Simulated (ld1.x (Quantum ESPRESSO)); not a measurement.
## Building the TM potential for Rb (Z = 37) (revPBE, fully relativistic).

```json
{
 "Element": "rubidium (Rb)",
 "Generator": "ld1.x (Quantum ESPRESSO) 7.5",
 "Type": "norm-conserving Troullier–Martins (Kleinman–Bylander form)",
 "Functional": "revPBE",
 "Relativity": "fully relativistic",
 "Frozen core": "[Ar] 3d10",
 "Valence charge": "9",
 "Reference configuration": "4s2 4p6 5s1 5p0",
 "Partial waves": "4p (bound): rc 1.80 bohr; 4d channel at 0.1 Ry: rc 1.65 bohr; 4s (bound): rc 1.50 bohr",
 "Local potential": "the s channel",
 "Core correction": "Bessel-smoothed model core, default radius (core density twice the valence density)"
}
```

Open shells are filled in proportion to 2j + 1 (rel_dist='average').

Occupied shells without a wave of their own: 5s. They enter only through the test configuration that unscreens the potential, and ld1.x also counts them in the model core charge.

All-electron outer shells of the reference configuration (revPBE, scalar-relativistic, ld1.x):

| shell | level (eV) | outermost node (bohr) | outermost maximum (bohr) |
| --- | --- | --- | --- |
| 3d | -103.95 | – | 0.39 |
| 4s | -31.91 | 0.62 | 1.27 |
| 4p | -15.98 | 0.64 | 1.42 |
| 5s | -2.18 | 1.79 | 4.49 |
| 5p | -0.76 | 2.21 | 6.21 |

Results:

* Ghost test: ghost states, extra bound levels that the all-electron valence spectrum of the same l lacks: d5/2 at -1285.1 eV, d3/2 at -715.4 eV, p3/2 at -235.4 eV; a true bound ghost makes a file unfit for plane-wave use (spherical-Bessel basis up to 400 Ry, 20 bohr box)
* Configuration tests: 1 of 5 tests not solved or not reliable; not counted: 4s2 4p6 5s0 5p1 (pseudo-atom not self-consistent, printed error +3.0 eV)

Note: ghost states, extra bound levels that the all-electron valence spectrum of the same l lacks: d5/2 at -1285.1 eV, d3/2 at -715.4 eV, p3/2 at -235.4 eV. A true bound ghost makes a file unfit for plane-wave use. ld1.x takes every shell without a wave as core, so the model core holds the 5s electrons as well and exchange and correlation see them twice. This cancels in the reference configuration, but the file is broken for other ones, and its errors say nothing about a proper core correction.

Generation and tests took about 2.8 s on one core of a shared server CPU.
